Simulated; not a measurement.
Md LX, configuration [Kr] 4d6 (the NIST ground configuration). Calculated with a radial shooting solver on a logarithmic mesh with Libxc functionals: Dirac Kohn-Sham, relativistic LDA (MacDonald-Vosko exchange, VWN5 correlation), spin-unpolarised, spherical densities, finite nucleus; open shells fill j = l - 1/2 first; Fermi nuclear charge, rms radius 5.89 fm (estimated from 0.836 A^(1/3) + 0.57 fm).

Normalised radial functions P(r) = r R(r) (large component), r in bohr:

```
   r/bohr * 4p1/2 (the largest magnitude, 2.32, reaches the edge; | marks zero)
 0.001745                             | *
 0.002541                             |  *
 0.003701                             |   *
 0.005434                             |    *
 0.007914                             |      *
  0.01153                             |         *
  0.01679                             |           *
  0.02445                             |           *
  0.03561                             |      *
  0.05186                        *    |
  0.07614             *               |
   0.1109                 *           |
   0.1615                             |         *
   0.2352                             |                          *
   0.3426                             |                 *
    0.499                             |   *
   0.7268                             *
    1.067                             *
```

4p1/2: eigenvalue -4650.7 eV, 2 radial nodes at r = 0.0452, 0.140 bohr, <r> = 0.252 bohr, 90 % of the charge inside 0.362 bohr.

The run behind this took 0.09 s of wall time on one thread (processor not recorded).
